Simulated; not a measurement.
Two isomers of C2H6F2Si: A = `C[Si](C)(F)F`, B = `CC(F)[SiH2]F`.

Gas-phase electronic energies from the program, PBE0-D4/def2-TZVP geometries. CCSD(T)/CBS adds triple-zeta CCSD(T) − MP2 to the extrapolated MP2 energy (def2 sets, frozen cores). Functionals use def2-TZVPP. B3LYP here is the variant with VWN-RPA as its local correlation; programs differ in this. One conformer a species, not always the lowest.

A:

```xyz
11

C     0.089    0.992    1.249
Si    0.627   -0.125   -0.117
C    -0.727   -0.864   -1.129
F     1.605    0.684   -1.085
F     1.505   -1.305    0.502
H    -0.546    0.458    1.960
H    -0.477    1.841    0.858
H     0.955    1.380    1.790
H    -1.393   -1.468   -0.507
H    -0.314   -1.507   -1.910
H    -1.323   -0.085   -1.610
```

B:

Z-matrix (Å, degrees):
```
C
C 1 1.511
H 1 1.093 2 110.2
H 1 1.092 2 111.1 3 -119.9
H 1 1.092 2 110.4 3 119.5
F 2 1.401 1 109.1 3 -176.5
Si 2 1.889 1 114.3 3 61.8
H 2 1.099 1 109.8 3 -60.1
F 7 1.600 2 109.2 1 49.2
H 7 1.481 2 110.8 1 168.5
H 7 1.485 2 109.2 1 -68.5
```

(1) Which isomer does CCSD(T)/CBS put lower? Give the gap. (Estimate.)

(2) Give E(B) − E(A) in kcal/mol with HF/def2-TZVPP, PBE0-D4, B3LYP-D4, PBE-D4, MP2/def2-TZVPP, B2PLYP, CCSD/def2-TZVPP. (Best estimate.)

Largest T1 diagnostic: 0.011.

Answers

(1) Computed: A, by 78.1 kcal/mol.

(2) The calculation gave: HF/def2-TZVPP 76.4, PBE0-D4 75.7, B3LYP-D4 75.4, PBE-D4 73.5, MP2/def2-TZVPP 80.0, B2PLYP 77.1, CCSD/def2-TZVPP 77.4. None reverses the order clearly.

From PBE to PBE0 (25 % exact exchange), in def2-TZVPP and without D4, E(B) − E(A) moves by +2.2 kcal/mol.

Wall times of runs on species here (11 atoms): PBE-D4/def2-TZVPP single point (2 runs), 2 to 2.3 s each; PBE0-D4/def2-TZVPP single point (2 runs), 2.3 to 2.6 s each; B3LYP-D4/def2-TZVPP single point (2 runs), 3.5 to 3.9 s each; PBE0-D4/def2-TZVP relaxation (2 runs), 18 to 19 s each; PBE0-D4/def2-TZVP vibrational analysis, 2 min; CCSD(T)/def2-TZVPP single point (2 runs), 2.2 to 2.7 min each. They ran on 4 threads of Arm Neoverse V2. The hosts were shared, and the program was a development build.
